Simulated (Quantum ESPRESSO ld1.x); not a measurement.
The numbers below are computed, except where a source is named.
The aim is neutral lawrencium in [Rn] 5f14 7s2 7p1. This ld1.x (Quantum ESPRESSO 7.5) run was made with `OMP_NUM_THREADS=1 ld1.x < ld1.in > ld1.out`. Can the result be used? Name any fault.

```
 &input
    zed=103.0,
    iswitch=1,
    rel=0,
    dft='PW',
    config='[Rn] 5f14 7s2 7p1',
    xmin=-1.0,
    prefix='ld1',
    max_out_wfc=37,
    file_charge='ld1.rho',
 /
```

Output (excerpt):

```
     Program LD1 v.7.5 starts

 %%%%%%%%%%%%%%%%%%%%%%%%%%%%%%%%%%%%%%%%%%%%%%%%%%%%%%%%%%%%%%%%%%%%%%%%%%%%%%
     Error in routine ld1_readin (1):
     wrong xmin
 %%%%%%%%%%%%%%%%%%%%%%%%%%%%%%%%%%%%%%%%%%%%%%%%%%%%%%%%%%%%%%%%%%%%%%%%%%%%%%

     stopping ...
```

Answer. No (refused). The line at issue: xmin=-1.0. The program stops in ld1_readin with "wrong xmin": xmin is refused above -2. The sound input gives -33551.4443 hartree.
